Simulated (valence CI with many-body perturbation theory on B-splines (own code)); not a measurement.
Which ion has this spectrum?

A relativistic CI+MBPT calculation for an atom or ion with 50 electrons gives these levels (eV):

| J | Parity | E | g |
| --- | --- | --- | --- |
| 4 | even | 0.000 | 0.71 |
| 2 | even | 5.332 | 0.87 |
| 5 | even | 7.008 | 0.93 |
| 4 | even | 10.618 | 0.98 |
| 6 | even | 10.662 | 1.00 |
| 1 | even | 11.236 | 0.20 |
| 7 | even | 12.120 | 1.02 |
| 3 | even | 12.634 | 1.01 |
| 2 | even | 12.980 | 0.73 |
| 8 | even | 13.044 | 1.03 |
| 3 | even | 13.531 | 1.02 |
| 2 | even | 14.171 | 1.43 |
| 0 | even | 15.063 |  |
| 5 | even | 16.026 | 1.10 |

The energies are calculated, and their last digits are not significant.

Question: Which is it?
A. Ra38+
B. Rn36+
C. Ac39+
D. Fr37+

Answer: D. Fr37+, ground level (4f5/2^4) J=4.

Timing: the run behind this needed 3.6 min on one thread of Intel Xeon at 2.3 GHz. The host was shared, so the time is rough.
